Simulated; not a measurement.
Results of a calculation; reference values are marked as such.
Task: Po2+, 82 electrons, occupied as [Hg] 6p2 (the NIST ground configuration). Code: a radial shooting solver on a logarithmic mesh with Libxc functionals. Model: scalar-relativistic Kohn-Sham, r2SCAN, spin-polarised, spherical densities, finite nucleus; open shells are filled with parallel spins first (spin-orbit coupling, left out, can overturn this in heavy ions); meta-GGA in the generalised Kohn-Sham scheme; Fermi nuclear charge, rms radius 5.5628 fm. Some entries of the table are withheld. Estimate them.

orbital,occ.,eigenvalue (Ry),<1/r> (bohr^-1),<r> (bohr)
1s up,1,-6860.494,105.2,0.01554
1s down,1,-6860.489,105.2,0.01554
2s up,1,-1241.664,24.75,0.06538
2s down,1,-1241.664,24.75,0.06538
2p up,3,-1059.457,21.54,0.05968
2p down,3,-1059.455,21.54,0.05968
3s up,1,-303.3017,9.177,0.1686
3s down,1,-303.3004,9.177,0.1686
3p up,3,-251.2129,8.250,0.1710
3p down,3,-251.2110,8.250,0.1710
3d up,5,-199.5172,7.716,0.1552
3d down,5,-199.5153,7.716,0.1552
4s up,1,-72.12672,3.956,0.3700
4s down,1,-72.12284,3.956,0.3700
4p up,3,-54.99273,3.548,0.3950
4p down,3,-54.98880,3.548,0.3950
4d up,5,-35.53707,3.193,0.4141
4d down,5,-35.53254,3.193,0.4141
4f up,7,-14.22021,2.813,0.4291
5s up,1,-14.21686,1.685,0.8117
4f down,7,-14.21493,2.813,0.4290
5s down,1,-14.20456,1.684,0.8122
5p up,3,-9.34437,1.450,0.9219
5p down,3,-9.33677,1.450,0.9219
5d up,5,(1),1.120,1.172
5d down,5,(2),1.127,1.162
6s up,1,-2.59466,(3),1.996
6s down,1,-2.43952,(4),1.952
6p up,2,-1.63277,0.5130,2.457
6p down,0,-1.43393,0.5234,2.424
7s up,0,-0.70812,0.2850,4.574
6d up,0,(5),0.3403,3.743

Result: 
(1) 5d up eigenvalue (Ry): -3.85471
(2) 5d down eigenvalue (Ry): -3.83539
(3) 6s up <1/r> (bohr^-1): 0.6436
(4) 6s down <1/r> (bohr^-1): 0.6626
(5) 6d up eigenvalue (Ry): -0.66203

Timing: the run behind this took 0.31 s (wall time) on one thread (processor not recorded).
